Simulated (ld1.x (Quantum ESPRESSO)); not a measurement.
PBEsol TM dataset for plutonium, fully relativistic all-electron reference.

| Item | Value |
| --- | --- |
| Element | plutonium |
| Generator | ld1.x (Quantum ESPRESSO) 7.5 |
| Type | norm-conserving Troullier–Martins (Kleinman–Bylander form) |
| Functional | PBEsol |
| Relativity | fully relativistic |
| Frozen core | [Rn] |
| Valence charge | 8 |
| Reference configuration | 5f6 6d0 7s1.5 7p0.5 |
| Partial waves | 7s (bound): rc 2.55 bohr; 7p (bound): rc 4.20 bohr; 5f (bound): rc 1.50 bohr; 6d (bound, empty): rc 4.10 bohr |
| Local potential | the d channel |
| Core correction | a·sin(br)/r model core, default radius (core density twice the valence density) |

Open shells are filled in proportion to 2j + 1 (rel_dist='average').

All-electron outer shells of the reference configuration (PBEsol, scalar-relativistic, ld1.x):

```json
{"shell": "6s", "level (eV)": "-49.89", "outermost node (bohr)": "0.75", "outermost maximum (bohr)": "1.29"}
{"shell": "6p", "level (eV)": "-23.22", "outermost node (bohr)": "0.85", "outermost maximum (bohr)": "1.56"}
{"shell": "7s", "level (eV)": "-4.38", "outermost node (bohr)": "1.69", "outermost maximum (bohr)": "3.43"}
{"shell": "5f", "level (eV)": "-2.78", "outermost node (bohr)": "0.42", "outermost maximum (bohr)": "0.99"}
{"shell": "6d", "level (eV)": "-1.93", "outermost node (bohr)": "1.03", "outermost maximum (bohr)": "2.45"}
{"shell": "7p", "level (eV)": "-1.33", "outermost node (bohr)": "2.18", "outermost maximum (bohr)": "5.05"}
```

**Question.** Does the generator finish with these settings?

**Answer.** Yes, a potential is produced.

**Question.** Estimate the cutoffs (Ry, on a coarse ladder) from which the occupation-weighted sum of valence levels, in a spherical-Bessel basis at the reference potential, stays within 10 and 1 mRy of its value at 400 Ry.

**Answer.** 110 Ry and 140 Ry.

**Question.** What does a ghost test show?

**Answer.** Ghost state, extra bound levels that the all-electron valence spectrum of the same l lacks: s at -6.3 eV. A true bound ghost makes a file unfit for plane-wave use. The logarithmic derivative shows an extra or strongly shifted pseudo pole above the reference energy (p1/2 near 1.02 Ry, p3/2 near 0.10 Ry).

**Question.** Which valence shell sets the plane-wave cutoff?

**Answer.** 5f: its level needs 120 Ry to come within 1 mRy, against 21 Ry for 7s.

Its largest configuration-test error is -3669 meV (5f4 6d0 7s0 7p0), which is poor. 2 of 7 tests not solved or not reliable. Not counted: 5f6 6d0 7s2 7p0 (solver errors, printed error -415 eV); 5f6 6d1 7s1 7p0 (solver errors, printed error -411 eV).

Timing: the run behind this took 5.6 s (wall time) on one thread (processor not recorded).
